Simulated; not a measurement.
Ra2+, 86 electrons, occupied as [Rn].

All-electron calculation, Dirac Kohn-Sham, PBE, spin-unpolarised, spherical densities, point nucleus. Program: a radial shooting solver on a logarithmic mesh with Libxc functionals.

Energy parts (hartree):
total: -25049.7016
kinetic: 30050.3999
electron-nucleus: -64070.4254
Hartree: 9411.7452
exchange-correlation: -441.4213

Orbitals (lengths in bohr, moments of r in powers of bohr; r(max) is where P^2 peaks; r(90%) holds 90 % of the orbital's charge):
\begin{tabular}{lrrrrrr}
orbital & occ. & eigenvalue (hartree) & r(max) & <r^4> & r(90%) & small-component weight \\ \hline
1s1/2 & 2 & -3823.239 & 0.008768 & 2.468e-07 & 0.0268 & 1.15e-01 \\
2s1/2 & 2 & -702.2337 & 0.05186 & 0.00003427 & 0.0953 & 2.69e-02 \\
2p1/2 & 2 & -676.0029 & 0.03743 & 0.00001987 & 0.0829 & 2.70e-02 \\
2p3/2 & 4 & -562.9369 & 0.04586 & 0.00003509 & 0.0957 & 2.32e-02 \\
3s1/2 & 2 & -174.4902 & 0.1461 & 0.001224 & 0.232 & 9.16e-03 \\
3p1/2 & 2 & -162.6221 & 0.1356 & 0.001048 & 0.224 & 9.10e-03 \\
3p3/2 & 4 & -136.8833 & 0.1525 & 0.001588 & 0.248 & 8.00e-03 \\
3d3/2 & 4 & -117.8520 & 0.1177 & 0.001019 & 0.223 & 7.89e-03 \\
3d5/2 & 6 & -112.5177 & 0.1223 & 0.001150 & 0.229 & 7.60e-03 \\
4s1/2 & 2 & -43.14221 & 0.3264 & 0.02557 & 0.492 & 3.26e-03 \\
4p1/2 & 2 & -37.87768 & 0.3229 & 0.02641 & 0.497 & 3.16e-03 \\
4p3/2 & 4 & -31.32545 & 0.3561 & 0.03882 & 0.547 & 2.73e-03 \\
4d3/2 & 4 & -22.87171 & 0.3450 & 0.04217 & 0.561 & 2.52e-03 \\
4d5/2 & 6 & -21.65532 & 0.3548 & 0.04706 & 0.576 & 2.42e-03 \\
4f5/2 & 6 & -10.59092 & 0.3060 & 0.05618 & 0.602 & 2.07e-03 \\
4f7/2 & 8 & -10.28850 & 0.3103 & 0.05937 & 0.610 & 2.03e-03 \\
5s1/2 & 2 & -9.32359 & 0.6897 & 0.5076 & 1.04 & 9.84e-04 \\
5p1/2 & 2 & -7.36893 & 0.7143 & 0.6332 & 1.10 & 8.92e-04 \\
5p3/2 & 4 & -5.93213 & 0.7868 & 0.9482 & 1.21 & 7.52e-04 \\
5d3/2 & 4 & -3.10345 & 0.8678 & 1.844 & 1.44 & 5.67e-04 \\
5d5/2 & 6 & -2.89949 & 0.8929 & 2.095 & 1.48 & 5.36e-04 \\
6s1/2 & 2 & -1.72669 & 1.520 & 14.10 & 2.38 & 2.18e-04 \\
6p1/2 & 2 & -1.20776 & 1.687 & 24.32 & 2.74 & 1.68e-04 \\
6p3/2 & 4 & -0.99560 & 1.889 & 38.80 & 3.08 & 1.33e-04 \\
\end{tabular}

The highest occupied level is 6p3/2 at -27.092 eV. Summed over all electrons, <r^2> = 57.76 bohr^2, which gives a Langevin (diamagnetic) susceptibility term of -45.8 x 10^-6 cm^3/mol. For comparison, the ionisation energy in NIST's Atomic Spectra Database is 31 eV (theoretical). In exact Kohn-Sham theory the highest level is minus the ionisation energy, but local and semilocal functionals leave it too shallow, through self-interaction and a potential that decays too fast; potentials with the right tail come closer. The density falls to 0.001 e/bohr^3 at r = 3.93 bohr.

Time and hardware: the calculation behind this took 0.18 s of wall time on one thread (processor not recorded).
